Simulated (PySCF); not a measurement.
Highest occupied level (eV) of eight silicon and germanium compounds: PBE beside PBE0, computed with PySCF for isolated molecules in the bases named; differences from unrounded values. The eight are the first of their class met in an unordered collection, after screening for sound electronic states; none was chosen by its value. Each molecule has one DFT geometry for both levels.

| molecule | basis | PBE0 | PBE | difference |
|---|---|---|---|---|
| C2H9ClOSi2, SMILES OCC[Si@H]([SiH3])Cl | def2-TZVP | -7.64 | -6.38 | 1.26 |
| C4H7FSi, SMILES F[C@@H]1CC=C1[SiH3] | def2-TZVP | -7.74 | -6.62 | 1.12 |
| C3H9NSi2, SMILES C#C[Si@@H](C)N[SiH3] | def2-TZVP | -7.49 | ___ | ___ |
| C2H10OSi3, SMILES O=CC[SiH2][SiH2][SiH3] | def2-TZVP | -7.42 | -5.88 | 1.54 |
| FGeH4NO2, SMILES [NH2][Ge]([OH])([OH])[F] | def2-TZVP | -8.34 | -6.77 | 1.57 |
| C2H9ClSi3, SMILES C[Si@@H]1C[SiH2][Si@@H]1Cl | def2-TZVP | -7.01 | ___ | ___ |
| Si(Cl)(Br)(Me)(OH) (CH4BrClOSi), SMILES C[Si](O)(Cl)Br | def2-TZVP | -8.53 | ___ | ___ |
| C₂H₇BrSi, SMILES CC[SiH2]Br | def2-TZVP | -8.15 | -6.89 | 1.26 |

Task: What belongs in the gaps? (Estimate from the structure and the level; the computed values follow.)

Result: 
- Si(Cl)(Br)(Me)(OH) (CH4BrClOSi), SMILES C[Si](O)(Cl)Br, PBE: -7.18
- Si(Cl)(Br)(Me)(OH) (CH4BrClOSi), SMILES C[Si](O)(Cl)Br, difference: 1.35
- C3H9NSi2, SMILES C#C[Si@@H](C)N[SiH3], PBE: -6.16
- C3H9NSi2, SMILES C#C[Si@@H](C)N[SiH3], difference: 1.33
- C2H9ClSi3, SMILES C[Si@@H]1C[SiH2][Si@@H]1Cl, PBE: -5.98
- C2H9ClSi3, SMILES C[Si@@H]1C[SiH2][Si@@H]1Cl, difference: 1.03

PBE lies below PBE0 in 0 and above it in 8 of the eight; the mean signed difference is 1.31 and the largest 1.57 eV.
